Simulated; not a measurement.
A nudged elastic band was laid between two geometries of CH4O2SSi (9 atoms, charge 0, multiplicity 1).

Theory: RKS CAM-B3LYP-D4/6-31G.

```
movable images  : 5
climbing image  : yes
spring          : 5.0 eV/Å²
optimiser       : lbfgs
start path      : IDPP
force threshold : 0.05 eV/Å
iteration limit : 60
end points      : relaxed
largest step    : 0.5 Å
```

Image 0:

```xyz
9
Properties=species:S:1:pos:R:3
O -2.057 0.265 -0.366
C -0.976 0.847 -0.519
Si 0.640 -0.209 -0.363
O 0.013 -1.782 -0.167
S 1.855 0.547 1.326
H -0.946 1.932 -0.707
H 1.554 -0.131 -1.533
H -0.943 -1.901 -0.030
H 0.948 0.385 2.342
```

Image 6:

```xyz
9
Properties=species:S:1:pos:R:3
O -1.121 1.436 1.098
C -0.809 1.120 -0.054
Si 0.608 -0.165 -0.403
O -0.002 -1.438 -1.364
S 1.261 -0.746 1.624
H -1.348 1.558 -0.911
H 1.701 0.423 -1.219
H -0.481 -2.218 -1.050
H 0.281 -0.016 2.262
```

Problem. What changes between the two ends?

Solution. No bond is made or broken. The dihedral H6–C2–Si3–O4 goes from -177 to -55°.

Problem. What energy profile does the band end with?

Solution. It converged. The highest image is number 3 of 0 to 6, 0.040 eV above the first end and 0.074 eV above the last; the last end lies 0.034 eV below the first. Another band between the same ends (5 images) ends at a top of the same energy, where a vibrational analysis finds 1 clearly imaginary mode. Limits of this set-up: no polarisation functions.

```tsv
image	path coordinate (Å)	energy (eV)	dihedral H6–C2–Si3–O4 (°)
0	0.00	0.000	-177
1	0.52	0.016	-160
2	1.05	0.037	-140
3	1.57	0.040	-118
4	2.08	0.020	-97
5	2.60	-0.016	-75
6	3.12	-0.034	-55
```

Problem. What is the geometry of the highest image?

Solution. 
```xyz
9
Properties=species:S:1:pos:R:3
O -1.798 0.844 0.512
C -0.890 1.070 -0.296
Si 0.604 -0.155 -0.427
O 0.032 -1.687 -0.910
S 1.584 -0.080 1.562
H -0.930 1.966 -0.939
H 1.621 0.228 -1.436
H -0.586 -2.246 -0.416
H 0.451 0.014 2.332
```

The run took 9.7 min on 1 CPU thread of a shared host.
